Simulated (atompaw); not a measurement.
**LDA (PW92) PAW (atompaw) dataset for thallium (Tl), scalar-relativistic all-electron reference.**

Input for atompaw 4.2.0.5:

```
Tl 81
LDA-PW scalarrelativistic loggrid 2001 logderivrange -3 5 201
6 6 5 4 0 0
6 1 1
0 0 0
c
c
c
c
c
v
c
c
c
c
v
c
c
c
c
2
3.00 2.65 2.75 2.95
y
1.5
n
y
2.8
n
y
-0.05
y
1.55
n
custom polynom gramschmidtortho sinc
3 0 troulliermartins
1.80
3.00
3.00
3.00
3.00
2.95
PWSCFOUT
UPFDX 0.0125d0 UPFXMIN -7.d0 UPFZMESH 81.d0
END
```

Command:

```bash
atompaw < Tl.input > Tl.log
```

Resulting log (summary file):

```
[... start of the log left out ...]
   Valence                  :     -736.65334316389180

 PAW parameters:
       lmax =            2
         rc =    3.0078175870715467
        irc =         1524
   rc_shape =    2.6575585012827210
    rc_vloc =    2.7505439759209453
    rc_core =    2.9667244337193339
   Vloc: Norm-conserving Troullier-Martins with l= 3;e=   0.0000E+00
   Projector type: polynomial pseudization + Gram-Schmidt ortho.
   Sinc^2 compensation charge shape zeroed at   2.6576E+00

 Number of basis functions     6
 No.   n  nodes  l      Energy         Cp coeff         Occ
  1    6    5    0   -0.7224635E+00  0.1000000E+01  0.2000000E+01
  2  999    6    0    0.1500000E+01 -0.8415108E-01  0.0000000E+00
  3    6    4    1   -0.1893209E+00  0.1000000E+01  0.1000000E+01
  4  999    5    1    0.2800000E+01  0.4914038E-01  0.0000000E+00
  5  999    3    2   -0.5000000E-01  0.1000000E+01  0.0000000E+00
  6  999    4    2    0.1550000E+01  0.3106807E+00  0.0000000E+00

 Eigenvalues of overlap operator (in the basis of projectors):
    1       -2.43996644E+01
    2        1.10120699E-01
    3        1.29892335E+00
    4        2.79572293E+00
    5        1.08016354E+01
    6        5.74598103E+01

The overlap operator has at least one negative eigenvalue!
It might be not positive definite...
Program is stopping.
This probably means that your projectors are too similar
or that your PAW basis is incomplete.
Advice: try to change your input parameters (f.i. : reference energies).
```

The run stopped because the overlap operator built from these waves and projectors is not positive definite.

The run took about 14 s on one core of a shared server CPU.
